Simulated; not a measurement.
Reactions of `N=[CH][GaH][CH2]N`.

Computed with an electronic-structure code on PBE0-D4/def2-TZVP structures; ΔE is electronic, products minus reactants. CBS: MP2 limit from def2 TZ/QZ plus the TZ coupled-cluster correction, frozen cores. This one scheme is used for every species, atoms too. For atomizations the MP2-based limit and the directly extrapolated one differ by several kJ/mol either way, and by 10 to 25 for some Ge, Se and Sn compounds, so smaller differences from it don't rank the levels. DFT in def2-TZVPP. B3LYP here is the variant with VWN-RPA as its local correlation; programs differ in this. Open shells (•) are unrestricted, without spin–orbit coupling. Spin–orbit coupling would lower the free atoms: a little for C; clearly for Ga. Bonds to Ga are less sure, by a few kJ/mol each and by 10 to 20 or more in all where they break to atoms, as the def2 sets lack core-valence functions. Scalar relativity is left out up to krypton. Each species was taken in one conformer, which may not be the lowest.

```tsv
reaction	B3LYP-D4 (kcal/mol)	PBE0-D4 (kcal/mol)	ωB97X-V (kcal/mol)	r2SCAN-D4 (kcal/mol)
`N=[CH][GaH][CH2]N` + H₂ → `N[CH2][GaH2]` + `C=N`	-9.6	-10.2	-10.9	-9.0
`N=[CH][GaH][CH2]N` + NH₃ → `N=[CH][GaH][NH2]` + CH₃NH₂	-20.0	-19.1	-20.6	-20.3
`N=[CH][GaH][CH2]N` + `C[SiH3]` → `N=CC[SiH3]` + `N[CH2][GaH2]`	0.4	-0.8	-0.7	-0.1
`N=[CH][GaH][CH2]N` + H₂O → `N[CH2][GaH][OH]` + `C=N`	-21.4	-19.9	-21.6	-22.0
`N=[CH][GaH][CH2]N` → 2 C• + Ga• + 7 H• + 2 N•	984.4	984.6	986.7	979.5
`N=[CH][GaH][CH2]N` + H₂O → `N=[CH][GaH][OH]` + CH₃NH₂	-23.6	-22.0	-24.0	-24.3
`N=[CH][GaH][CH2]N` + SiH₄ → `N[CH2][GaH][SiH3]` + `C=N`	-9.9	-11.9	-9.9	-10.3
`N=[CH][GaH][CH2]N` + `NCS` → `N=CNCS` + `N[CH2][GaH2]`	-15.1	-16.2	-15.4	-16.7
`N=[CH][GaH][CH2]N` → `[CH2]` (triplet) + `N=[CH][GaH][NH2]`	72.7	74.5	76.5	68.2
```

Question: Give the CCSD(T)/CBS values in the same order. (Estimate.)

Answer: the program gave: -9.6, -20.5, 0.5, -20.4, 982.6, -22.5, -10.2, -12.5, 73.0 kcal/mol.

Largest T1 diagnostic: 0.015, for `N=[CH][GaH][OH]`.

Wall times of runs on species here (2 to 12 atoms): PBE0-D4/def2-TZVPP single point (17 runs), 0.05 to 3.7 s each on 2 to 4 threads; r2SCAN-D4/def2-TZVPP single point (17 runs), 0.2 to 6 s each on 2 to 4 threads; CCSD(T)/def2-TZVPP single point (17 runs), 0.1 s to 5.6 min each on 2 to 4 threads, plus one NVIDIA H100 GPU for one of the runs; PBE0-D4/def2-TZVP vibrational analysis (14 runs), 0.15 s to 3.3 min each on 2 to 4 threads, plus one NVIDIA H100 GPU for one of the runs. They ran on various AMD EPYC, Arm Neoverse and Intel Xeon processors (where recorded). Some hosts and some GPUs were shared with other jobs. The program was a development build.
